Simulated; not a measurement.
Reactions of CH7BFNSi, SMILES `NB([SiH3])CF`.

Calculated with an electronic-structure code (gas phase, PBE0-D4/def2-TZVP geometries, no zero-point term in ΔE). CBS: MP2 limit from def2 TZ/QZ plus the TZ coupled-cluster correction, frozen cores. This one scheme is used for every species. Scalar relativity is left out up to krypton. One conformer a species, not always the lowest. Close contacts that the SMILES don't draw, and that count in the energies: Zn···N 2.18 Å in `NB([SiH3])[O][ZnH]`.

**Question.** Order these by ΔE at CCSD(T)/CBS, lowest first. (An estimate is asked.)
A. `NB([SiH3])CF` + `NC(O)O` → `NC(O)O[SiH3]` + `NBCF`
B. `NB([SiH3])CF` + `O[SiH](S)Cl` → `OB([SiH3])CF` + `N[SiH](S)Cl`
C. `NB([SiH3])CF` + `C[O][ZnH]` → `NB([SiH3])[O][ZnH]` + `CCF`
D. `NB([SiH3])CF` + `BC` → `BCB(N)[SiH3]` + fluoromethane
E. `NB([SiH3])CF` + `C[CH2][AlH][OH]` → `C[CH2][AlH][O][SiH3]` + `NBCF`
F. `NB([SiH3])CF` + `BN(C)[SiH3]` → `BB(N)[SiH3]` + `CN([SiH3])CF`
G. `NB([SiH3])CF` + `CC[Si]O` → `CC[Si]O[SiH3]` + `NBCF`
H. `NB([SiH3])CF` + `C=CNC` → `C=CB(N)CF` + `CN[SiH3]`

**Answer.** C (-170.1 kJ/mol), E (-126.3 kJ/mol), G (-109.8 kJ/mol), A (-98.5 kJ/mol), H (-89.6 kJ/mol), D (-8.0 kJ/mol), B (+51.4 kJ/mol), F (+194.2 kJ/mol).

Largest T1 diagnostic: 0.017, for `C[O][ZnH]`.

Wall times of runs on species here (5 to 14 atoms): PBE0-D4/def2-TZVP relaxation (23 runs), 4.2 s to 2.2 min each; PBE0-D4/def2-TZVP vibrational analysis (18 runs), 7.5 s to 3.8 min each. They ran on 2 to 4 threads of various AMD EPYC, Arm Neoverse and Intel Xeon processors (where recorded). Some hosts were shared, so the times are rough. The program was a development build.
